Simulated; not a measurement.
Reactions of BClH4OSi, SMILES `OB([SiH3])Cl`.

Computed with an electronic-structure code on PBE0-D4/def2-TZVP structures; ΔE is electronic, products minus reactants. CBS: MP2 limit from def2 TZ/QZ plus the TZ coupled-cluster correction, frozen cores. This one scheme is used for every species. Open shells (•) are unrestricted, without spin–orbit coupling. Elements past krypton have def2 core potentials. For I outer-core shells are correlated without core-valence functions, which leaves a few kJ/mol of doubt a bond. One conformer a species, not always the lowest.

| reaction | MP2/CBS(def2) (kcal/mol) | CCSD(T)/CBS(def2) (kcal/mol) |
| --- | --- | --- |
| `OB([SiH3])Cl` + H₂ → `OB[SiH3]` + HCl | 22.1 | 19.8 |
| `OB([SiH3])Cl` + CH₃SH → `CSB(O)Cl` + SiH₄ | -22.9 | -20.6 |
| `OB([SiH3])Cl` + `CI` → `OB([SiH3])CI` + HCl | 19.4 | 19.2 |
| `OB([SiH3])Cl` + NH₃ → `NB(O)Cl` + SiH₄ | -30.7 | -29.4 |
| `OB([SiH3])Cl` + H–F → `OB(F)[SiH3]` + HCl | -8.9 | -10.7 |
| `OB([SiH3])Cl` + `BC` → `CBB([SiH3])Cl` + H₂O | 35.4 | 34.4 |
| `OB([SiH3])Cl` + HCl → `[SiH3]B(Cl)Cl` + H₂O | 10.6 | 11.9 |
| `OB([SiH3])Cl` → `O[B]Cl`• + `[SiH3]`• | 90.3 | 89.9 |
| `OB([SiH3])Cl` + silanol → `OB([SiH3])O[SiH3]` + HCl | -8.1 | -9.3 |
| `OB([SiH3])Cl` + `NC(N)=O` → `NC(=O)N[SiH3]` + `OBCl` | -19.2 | -17.5 |

Largest T1 diagnostic: 0.015, for `O[B]Cl`•.

Wall-clock times of runs on species here (2 to 12 atoms): PBE0-D4/def2-TZVP relaxation (24 runs), 0.15 to 43 s each; PBE0-D4/def2-TZVP vibrational analysis (19 runs), 0.15 s to 1.8 min each. They ran on 2 to 4 threads of various AMD EPYC, Arm Neoverse and Intel Xeon processors (where recorded). Some hosts were shared with other jobs. The program was a development build.
